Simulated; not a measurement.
These are the program with PBE0-D3(BJ)/def2-TZVP values and carry that method's errors. No frequencies were computed at this level; a stability line speaks of the orbitals, not of the geometry.

Input:
```yaml
crystal:
  periodic: [false, false, false]
  atoms:
    - { symbol: Si, position_ang: [0.881074, 0.5869, 0.179605] }
    - { symbol: S, position_ang: [-1.047393, -0.266841, 0.643375] }
    - { symbol: H, position_ang: [1.849432, -0.36599, -0.338312] }
    - { symbol: H, position_ang: [-1.683113, 0.045931, -0.484668] }
basis:
  gaussian: { orbitals: def2-tzvp }
hamiltonian:
  xc: pbe0
  dispersion: d3bj
relax:
  max_steps: 150
magnetization:
  spin_polarized: true
  initial_magnetization: 2
```

Output:

```
Functional definition: PBE0
627 factors; their error is unknown
mean field evaluation 1: about -18736.3083 eV, gradient 9.0e0 eV
mean field evaluation 2: about -18736.5851 eV, gradient 7.8e0 eV
mean field evaluation 4: about -18736.9340 eV, gradient 7.0e-1 eV
mean field evaluation 8: about -18736.9979 eV, gradient 4.2e-2 eV
mean field evaluation 16: about -18736.9979 eV, gradient 4.6e-5 eV
mean field -18736.99789901 eV, -688.5719723951 hartree, gradient 4.6e-5 eV, S^2 2.005200; 0 other end points of the search recorded, 0 dependent functions left out
reference -18736.99792348 eV, -688.5719732944 hartree; 17, 15 occupied and 69, 71 virtual orbitals, 627 factors
relax step   1: F+E_penalty+E_count = -18737.06586995 eV  Δ(F+E_penalty+E_count) = +0.000e0 eV  max|allowed force component| = 1.109e0 eV/Å  Δτ_max = 0.0000 Å  (28 SCF iters, accepted)
these checks for a lower state are left out or cut short: starts, cluster_reference, orbital_swaps, neighbouring_geometries, increment
627 factors; their error is unknown
mean field -18737.03045442 eV, -688.5731687845 hartree, gradient 1.1e-5 eV, S^2 2.004985; 0 other end points of the search recorded, 0 dependent functions left out
reference -18737.03047898 eV, -688.5731696870 hartree; 17, 15 occupied and 69, 71 virtual orbitals, 627 factors
relax step   2: F+E_penalty+E_count = -18737.09846909 eV  Δ(F+E_penalty+E_count) = -3.260e-2 eV  max|allowed force component| = 2.562e-1 eV/Å  Δτ_max = 0.0503 Å  (32 SCF iters, accepted)
these checks for a lower state are left out or cut short: starts, cluster_reference, orbital_swaps, neighbouring_geometries, increment
627 factors; their error is unknown
mean field -18737.03604766 eV, -688.5733743321 hartree, gradient 2.2e-5 eV, S^2 2.005066; 0 other end points of the search recorded, 0 dependent functions left out
reference -18737.03607221 eV, -688.5733752344 hartree; 17, 15 occupied and 69, 71 virtual orbitals, 627 factors
relax step   3: F+E_penalty+E_count = -18737.10391621 eV  Δ(F+E_penalty+E_count) = -5.447e-3 eV  max|allowed force component| = 5.260e-2 eV/Å  Δτ_max = 0.0479 Å  (31 SCF iters, accepted)
these checks for a lower state are left out or cut short: starts, cluster_reference, orbital_swaps, neighbouring_geometries, increment
627 factors; their error is unknown
mean field evaluation 32: about -18736.9790 eV, gradient 6.8e-4 eV
mean field -18737.03643672 eV, -688.5733886301 hartree, gradient 1.2e-5 eV, S^2 2.005051; 0 other end points of the search recorded, 0 dependent functions left out
reference -18737.03646127 eV, -688.5733895321 hartree; 17, 15 occupied and 69, 71 virtual orbitals, 627 factors
relax step   4: F+E_penalty+E_count = -18737.10438035 eV  Δ(F+E_penalty+E_count) = -4.641e-4 eV  max|allowed force component| = 1.200e-2 eV/Å  Δτ_max = 0.0141 Å  (31 SCF iters, accepted)
these checks for a lower state are left out or cut short: starts, cluster_reference, orbital_swaps, neighbouring_geometries, increment
627 factors; their error is unknown
mean field -18737.03643879 eV, -688.5733887062 hartree, gradient 3.3e-5 eV, S^2 2.005051; 0 other end points of the search recorded, 0 dependent functions left out
reference -18737.03646334 eV, -688.5733896081 hartree; 17, 15 occupied and 69, 71 virtual orbitals, 627 factors
relax step   5: F+E_penalty+E_count = -18737.10438629 eV  Δ(F+E_penalty+E_count) = -5.936e-6 eV  max|allowed force component| = 2.427e-3 eV/Å  Δτ_max = 0.0008 Å  (22 SCF iters, accepted)
627 factors; their error is unknown
mean field -18737.03643879 eV, -688.5733887062 hartree, gradient 3.3e-5 eV, S^2 2.005051; 1 other end points of the search recorded, 0 dependent functions left out
reference -18737.03646334 eV, -688.5733896081 hartree; 17, 15 occupied and 69, 71 virtual orbitals, 627 factors
Total energy: -18737.10441083 eV, -688.5758866324 hartree
Atom 0 at     0.846614     0.563358     0.201846 Å, force    -0.000752     0.001167     0.000890 eV/Å
Atom 1 at    -1.053716    -0.239311     0.664777 Å, force    -0.001552     0.000681    -0.002427 eV/Å
Atom 2 at     1.877246    -0.361539    -0.365437 Å, force     0.001246    -0.001077    -0.000822 eV/Å
Atom 3 at    -1.670144     0.037492    -0.501186 Å, force     0.001058    -0.000771     0.002359 eV/Å
Dipole moment:    -0.026926     0.049424    -0.183729 e Å
```

Cost: about 7 core-seconds (a rough figure).
